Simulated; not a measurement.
**Two structures, one formula**

Two relaxed structures of CH3BOS, singlet (PBE0-D4/def2-TZVP; forces vanish, vibrations not checked).

A:

| atom | x (Å) | y (Å) | z (Å) |
| --- | --- | --- | --- |
| B1 | 0.1431 | 0.7515 | 0.8172 |
| S2 | -1.3286 | -0.6010 | 0.4892 |
| C3 | 0.0259 | -0.9289 | -0.4205 |
| O4 | 0.9425 | -0.0755 | -0.2076 |
| H5 | 0.5846 | 0.6475 | 1.9239 |
| H6 | -0.1586 | 1.8278 | 0.3917 |
| H7 | 0.1859 | -1.7442 | -1.1264 |

B:

| atom | x (Å) | y (Å) | z (Å) |
| --- | --- | --- | --- |
| B1 | 0.0779 | 0.8518 | 1.1165 |
| S2 | -0.2619 | -0.8422 | 0.7072 |
| C3 | -0.0879 | -0.8859 | -1.0935 |
| O4 | 0.1901 | 0.0280 | -1.7984 |
| H5 | 0.0205 | 1.1217 | 2.2746 |
| H6 | 0.3411 | 1.6340 | 0.2629 |
| H7 | -0.2799 | -1.9072 | -1.4693 |

Program: an electronic-structure code. Basis: def2-TZVPP. Cores are frozen in the correlated methods. B3LYP uses VWN-RPA correlation.

**Question.** Which structure is lower at CCSD(T), and by how much? (To be estimated.)

**Answer.** By the calculation: A, by 0.315 eV (electronic energy, against the other). By their contacts, A is CH₃BOS ([BH2]1[O][CH][S]1) and B is CH₃BOS ([BH2][S][CH][O]).

**Question.** Do the other methods give the same order? (Judge from chemistry; the calculation decides.)

**Answer.** By the calculation: Not all: HF gives the other order.

```
   method  E(B) − E(A) (eV)
   PBE-D4             0.380
r2SCAN-D4             0.348
  PBE0-D4             0.366
 B3LYP-D4             0.205
  wB97M-V             0.317
       HF            -0.090
      MP2             0.388
     CCSD             0.247
  CCSD(T)             0.315
```

No T1 diagnostic of these runs exceeds 0.020.

Labels in which every atom is bracketed show which atoms are joined, not bond orders.

For scale, one of the runs: CCSD(T)/def2-TZVPP, 177 basis functions, launched by `dft run in.yaml --threads 2 --pin off --events-out ev --progress --plain --max-ram 4352MiB`. Hardware: 2 CPU threads of an Arm Neoverse V1, shared host. Wall time 36 s; peak host memory 1.6 GiB.
